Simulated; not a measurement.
## Nudged elastic band run: C₂H₁₀AlNOSi

input.yaml

```yaml
crystal:
  periodic: [false, false, false]
  atoms:
    - { symbol: C, position_ang: [0.738058, 0.808968, 1.850866] }
    - { symbol: "N", position_ang: [1.296699, 0.305553, 0.515441] }
    - { symbol: Si, position_ang: [0.078568, -0.75501, -0.321037] }
    - { symbol: Al, position_ang: [0.976608, -1.621387, -2.276411] }
    - { symbol: C, position_ang: [-1.392678, 0.447669, -0.599022] }
    - { symbol: O, position_ang: [-1.916883, 0.876564, 0.746353] }
    - { symbol: H, position_ang: [1.345185, 1.669055, 2.216025] }
    - { symbol: H, position_ang: [0.723095, 0.034263, 2.658408] }
    - { symbol: H, position_ang: [-0.321564, 1.132363, 1.657996] }
    - { symbol: H, position_ang: [2.159551, -0.277829, 0.762067] }
    - { symbol: H, position_ang: [-0.4604, -1.791699, 0.578175] }
    - { symbol: H, position_ang: [2.351776, -2.256932, -2.26694] }
    - { symbol: H, position_ang: [0.192239, -1.575118, -3.571613] }
    - { symbol: H, position_ang: [-1.047296, 1.335271, -1.189358] }
    - { symbol: H, position_ang: [-2.209747, -0.031909, -1.201899] }
    - { symbol: H, position_ang: [-2.53611, 1.677479, 0.485249] }
basis:
  gaussian: { orbitals: STO-3G }
hamiltonian:
  xc: blyp
  dispersion: d4
neb:
  order_check: false
  images: 5
  f_tol: 0.05
  max_iterations: 47
  initial_path: idpp
  final_atoms:
    - { symbol: C, position_ang: [1.68881541, 0.19416102, 1.75712497] }
    - { symbol: "N", position_ang: [0.48253167, 0.80189765, 1.04021605] }
    - { symbol: Si, position_ang: [-0.35887056, -0.4278194, -0.02480844] }
    - { symbol: Al, position_ang: [0.98692491, -1.51580649, -1.58684307] }
    - { symbol: C, position_ang: [-1.77738456, 0.55546578, -0.86692071] }
    - { symbol: O, position_ang: [-2.80431447, 0.90318712, 0.16480144] }
    - { symbol: H, position_ang: [2.17750112, 0.97295875, 2.3846086] }
    - { symbol: H, position_ang: [2.48126397, -0.24450625, 1.0925947] }
    - { symbol: H, position_ang: [1.33229213, -0.61592606, 2.43037559] }
    - { symbol: H, position_ang: [0.90989364, 1.54798414, 0.39799621] }
    - { symbol: H, position_ang: [-0.98024671, -1.34867261, 0.92604352] }
    - { symbol: H, position_ang: [1.58434639, -2.87897448, -1.29755402] }
    - { symbol: H, position_ang: [1.32498038, -0.84356382, -2.90306499] }
    - { symbol: H, position_ang: [-1.35875022, 1.47571035, -1.35854493] }
    - { symbol: H, position_ang: [-2.22631135, -0.05249926, -1.70100857] }
    - { symbol: H, position_ang: [-3.48557076, 1.45370456, -0.41071633] }
```

Launched with:

```bash
$ dft run input.yaml --threads 1 --pin off --max-ram 2048MiB --backend cpu --events-out ev --progress --plain --runs-dir out
```

Output, in part (warnings, iteration lines, the closing report on the highest movable image, with atoms numbered from 0):

```
NEB end point (image 0): max|allowed force component| = 1.093e-2 eV/Å (the criterion of neb.relax_end_points is 1.000e-2)
NEB end point (image 6): max|allowed force component| = 1.185e-2 eV/Å (the criterion of neb.relax_end_points is 1.000e-2)
NEB iter   1: max|band force component| = 1.532e0 eV/Å  barrier→ = 0.4404 eV  barrier← = 0.2565 eV  Δτ_max = 0.2000 Å  (172 SCF iters)
NEB iter   2: max|band force component| = 3.085e-1 eV/Å  barrier→ = 0.2688 eV  barrier← = 0.0850 eV  CI = image 3  Δτ_max = 0.1454 Å  (126 SCF iters)
NEB iter   3: max|band force component| = 2.015e-1 eV/Å  barrier→ = 0.2475 eV  barrier← = 0.0637 eV  CI = image 3  Δτ_max = 0.0492 Å  (128 SCF iters)
NEB iter   4: max|band force component| = 1.565e-1 eV/Å  barrier→ = 0.2419 eV  barrier← = 0.0581 eV  CI = image 3  Δτ_max = 0.1056 Å  (129 SCF iters)
NEB iter   5: max|band force component| = 1.162e-1 eV/Å  barrier→ = 0.2393 eV  barrier← = 0.0554 eV  CI = image 3  Δτ_max = 0.0158 Å  (128 SCF iters)
NEB iter   6: max|band force component| = 9.106e-2 eV/Å  barrier→ = 0.2381 eV  barrier← = 0.0543 eV  CI = image 3  Δτ_max = 0.0399 Å  (119 SCF iters)
NEB iter   7: max|band force component| = 2.662e-2 eV/Å  barrier→ = 0.2372 eV  barrier← = 0.0534 eV  CI = image 3  Δτ_max = 0.0000 Å  (260 SCF iters)
Total energy: -19998.86097332 eV, -734.9445850548 hartree
Atom 0 at     1.250148     0.566235     2.036048 Å, force     0.005719    -0.006169     0.003942 eV/Å
Atom 1 at     0.936336     0.813200     0.564020 Å, force    -0.007409     0.000474     0.000272 eV/Å
Atom 2 at    -0.167752    -0.454926    -0.164850 Å, force     0.002253    -0.013142     0.013461 eV/Å
Atom 3 at     0.891368    -1.900334    -1.645965 Å, force     0.004711     0.011076    -0.004987 eV/Å
Atom 4 at    -1.590147     0.528956    -1.005713 Å, force     0.013528    -0.001646    -0.017811 eV/Å
Atom 5 at    -2.464824     1.107311     0.062123 Å, force    -0.003029     0.000563     0.004659 eV/Å
Atom 6 at     1.922619     1.372920     2.407372 Å, force    -0.001617     0.005495    -0.004675 eV/Å
Atom 7 at     1.743469    -0.414453     2.268910 Å, force    -0.003368    -0.001288    -0.003617 eV/Å
Atom 8 at     0.303060     0.612055     2.616663 Å, force     0.001984    -0.004421    -0.013014 eV/Å
Atom 9 at     1.889381     0.769553     0.079179 Å, force    -0.006073    -0.004035     0.004878 eV/Å
Atom 10 at    -0.797578    -1.146080     0.960204 Å, force     0.001045     0.008481     0.006345 eV/Å
Atom 11 at     1.723865    -3.054334    -1.125098 Å, force    -0.003512     0.004037     0.002508 eV/Å
Atom 12 at     0.816565    -1.666034    -3.140824 Å, force     0.001678    -0.007311    -0.002040 eV/Å
Atom 13 at    -1.157668     1.329787    -1.663399 Å, force    -0.006038     0.003280     0.005819 eV/Å
Atom 14 at    -2.176127    -0.144743    -1.691507 Å, force     0.001387     0.001904     0.004122 eV/Å
Atom 15 at    -3.145614     1.658189    -0.512864 Å, force    -0.001258     0.002703     0.000137 eV/Å
Dipole moment:     0.190412    -0.312898    -0.319483 e Å
```

It converged. A vibrational analysis at the climbing image gives 2 clearly imaginary modes (69i, 48i cm⁻¹): a point of higher order, so a lower path passes nearby. Limits of this set-up: minimal basis.

Final band (atoms are numbered from 1 in the order of the input):

```json
{"image": "0", "path coordinate (Å)": "0.00", "energy (kJ/mol)": "0.0", "dihedral C1–N2–Si3–Al4 (°)": "-176"}
{"image": "1", "path coordinate (Å)": "1.20", "energy (kJ/mol)": "9.1", "dihedral C1–N2–Si3–Al4 (°)": "-155"}
{"image": "2", "path coordinate (Å)": "2.40", "energy (kJ/mol)": "19.2", "dihedral C1–N2–Si3–Al4 (°)": "-132"}
{"image": "3", "path coordinate (Å)": "3.61", "energy (kJ/mol)": "22.9", "dihedral C1–N2–Si3–Al4 (°)": "-108"}
{"image": "4", "path coordinate (Å)": "4.49", "energy (kJ/mol)": "21.2", "dihedral C1–N2–Si3–Al4 (°)": "-89"}
{"image": "5", "path coordinate (Å)": "5.37", "energy (kJ/mol)": "18.8", "dihedral C1–N2–Si3–Al4 (°)": "-71"}
{"image": "6", "path coordinate (Å)": "6.25", "energy (kJ/mol)": "17.7", "dihedral C1–N2–Si3–Al4 (°)": "-54"}
```

Run time: 2.7 min on 1 thread of Arm Neoverse V1 (shared host), peak memory 0.11 GiB.
